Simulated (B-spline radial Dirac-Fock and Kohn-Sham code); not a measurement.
Rn¹⁰⁺: scattering cross sections and density moments

System: Rn¹⁰⁺, 1s2 2s2 2p6 3s2 3p6 3d10 4s2 4p6 4d10 4f14 5s2 5p6 5d8.

Calculated with an atomic code on a B-spline grid, using relativistic Hartree-Fock (Dirac-Fock) wave functions, averaged over the configuration.

```
Sum of ⟨r⟩                          : 30.60 bohr
Sum of ⟨r²⟩                         : 21.58 bohr²
Sum of ⟨1/r⟩                        : 693.46 per bohr
Langevin diamagnetic susceptibility : -17.1 × 10⁻⁶ cm³/mol
Lamb shielding (α²/3)Σ⟨1/r⟩         : 12310 ppm
```

Coherent scattering is the Thomson cross section weighted by f₀², without anomalous dispersion; incoherent scattering is Klein-Nishina weighted by S. The Lamb formula is the non-relativistic shielding expression. Electron correlation is left out. A dash stands where the photon energy is too low for the impulse approximation behind that column.

| hν (keV) | coherent (b) | incoherent (b) | incoherent per electron (b) |
| --- | --- | --- | --- |
| 1 | 3791 | – | – |
| 2 | 3646 | 1.105 | 0.0145 |
| 5 | 2910 | 4.817 | 0.0634 |
| 20 | 891.7 | 18.85 | 0.248 |
| 50 | 253.1 | 28.40 | 0.374 |
| 100 | 82.64 | 30.65 | 0.403 |
| 500 | 4.505 | 21.32 | 0.281 |
| 1000 | 1.183 | 15.86 | 0.209 |

Incoherent scattering overtakes coherent scattering between 100 and 500 keV.
